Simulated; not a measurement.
**Molecular dynamics of C$_{3}$H$_{3}$BN$_{2}$**

Input:

```yaml
crystal:
  periodic: [false, false, false]
  atoms:
    - { symbol: C, position_ang: [-0.424089, -0.603, 0.968009] }
    - { symbol: B, position_ang: [0.147205, 0.141748, -0.279732] }
    - { symbol: C, position_ang: [0.938737, -0.5863, -1.369386] }
    - { symbol: "N", position_ang: [1.550417, -1.181553, -2.196527] }
    - { symbol: C, position_ang: [-0.077491, 1.647768, -0.457215] }
    - { symbol: "N", position_ang: [-0.267971, 2.815524, -0.568866] }
    - { symbol: H, position_ang: [-1.52878, -0.497843, 0.983046] }
    - { symbol: H, position_ang: [-0.168046, -1.67173, 1.00384] }
    - { symbol: H, position_ang: [-0.081481, -0.110915, 1.89973] }
basis:
  gaussian: { orbitals: "6-31G" }
hamiltonian:
  xc: pbe
  dispersion: d4
md:
  timestep: 0.5
  n_steps: 150
  ensemble: nvt_langevin
  temperature: 300.0
  initial_velocities: maxwell_boltzmann
  seed: 791459
  friction: 0.001
  temperature_schedule:
    - { n_steps: 37, end_temperature: 300.0 }
    - { n_steps: 113, end_temperature: 75.0 }
```

Run as:

```bash
$ dft run input.yaml --threads 1 --pin off --max-ram 2048MiB --backend cpu --events-out ev --progress --plain --runs-dir out
```

It starts from a relaxed structure.

Output, in part (step lines, the closing report, with atoms numbered from 0):

```
md step     0: t =     0.00 fs  T =   266.7 K (target 300.0 K)  F+E_penalty+E_count = -6805.19845206 eV  E_kin = 0.310224 eV  (27 SCF iters)
[... lines left out ...]
Total energy: -6805.11214365 eV, -250.0832586085 hartree
Atom 0 at    -0.346504    -0.361298     1.181301 Å, force    -0.047909     0.518650    -0.006939 eV/Å
Atom 1 at     0.050140     0.156109    -0.243866 Å, force    -0.375437     0.028996     0.785797 eV/Å
Atom 2 at     0.888224    -0.691733    -1.174019 Å, force    -0.258972     0.402057     0.062949 eV/Å
Atom 3 at     1.595853    -1.253857    -1.932280 Å, force     0.538291    -0.618597    -0.550161 eV/Å
Atom 4 at    -0.218987     1.596106    -0.662990 Å, force     0.221596    -0.152471    -0.186119 eV/Å
Atom 5 at    -0.286505     2.728836    -1.006106 Å, force    -0.188307     0.351206    -0.026449 eV/Å
Atom 6 at    -1.167213     0.195953     1.673392 Å, force     0.430709     0.240311    -0.032612 eV/Å
Atom 7 at    -0.651975    -1.403917     1.205423 Å, force     0.204613    -0.685160    -0.083114 eV/Å
Atom 8 at     0.612824    -0.264385     1.765236 Å, force    -0.524584    -0.084992     0.036647 eV/Å
Dipole moment:    -0.263932    -0.297764     0.634775 e Å
```

The steps, from the saved trajectory:

```tsv
time (fs)	T (K)	potential energy less start (eV)
0.0	267	0.000
2.5	193	0.078
5.0	169	0.105
7.5	166	0.109
10.0	198	0.075
12.5	192	0.080
15.0	173	0.098
17.5	144	0.128
20.0	144	0.129
22.5	206	0.060
25.0	175	0.095
27.5	146	0.111
30.0	122	0.131
32.5	144	0.111
35.0	127	0.128
37.5	141	0.109
40.0	107	0.152
42.5	111	0.148
45.0	143	0.117
47.5	137	0.120
50.0	132	0.130
52.5	138	0.131
55.0	159	0.107
57.5	150	0.127
60.0	174	0.097
62.5	134	0.150
65.0	140	0.138
67.5	159	0.116
70.0	176	0.090
72.5	152	0.108
75.0	173	0.086
```

All steps were run. The schedule's set-point averaged 150 K over the second half and the system 145 K. A run of 0.075 ps of so small a system gives no equilibrium averages. Limits of this set-up: no polarisation functions.

The same pairs are bonded in the first frame and the last. Pairs count as bonded within 1.25 times the sum of covalent radii (0.12 Å more for H–H).

Last frame:

```xyz
9
Properties=species:S:1:pos:R:3
C -0.346 -0.361 1.181
B 0.050 0.156 -0.244
C 0.888 -0.692 -1.174
N 1.596 -1.254 -1.932
C -0.219 1.596 -0.663
N -0.286 2.729 -1.006
H -1.167 0.196 1.673
H -0.652 -1.404 1.205
H 0.613 -0.264 1.765
```

Run time: 6.5 min on 1 thread of Arm Neoverse V1, with other jobs on the host, peak memory 0.11 GiB.
